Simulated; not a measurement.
Problem. The mean radii <r> (bohr) of the occupied orbitals of an atom or ion are listed with their occupations. Calculated with a radial shooting solver on a logarithmic mesh with Libxc functionals: scalar-relativistic Kohn-Sham, PBE, spin-unpolarised, spherical densities, finite nucleus; Fermi nuclear charge, rms radius of each element as measured or else 0.836 A^(1/3) + 0.57 fm.

orbital  occ.      <r>
1s          2  0.01388
2s          2  0.05827
2p          6  0.05412
3s          2   0.1503
3p          6   0.1543
3d         10   0.1403
4s          2   0.3260
4p          6   0.3506
4d         10   0.3642
4f         14   0.3622
5s          2   0.6821
5p          6   0.7674
5d         10   0.9040
6s          1    1.482
6p          6    1.771
5f          2    1.397

Name the element and its charge.

Solution. Z = 91, protactinium, charge +4: Pa4+ in [Xe] 4f14 5d10 5f2 6s1 6p6. The 1s radius gives Z: for a bare nucleus <r> = (2 gamma + 1)/(2Z) with gamma = sqrt(1 - (Z/c)^2), 0.01371 bohr for Z = 91, and screening makes it slightly larger (0.01388 here). The occupations add up to 87, and the charge is Z minus that.

The calculation behind this took 0.24 s (wall time) on one thread (processor not recorded).
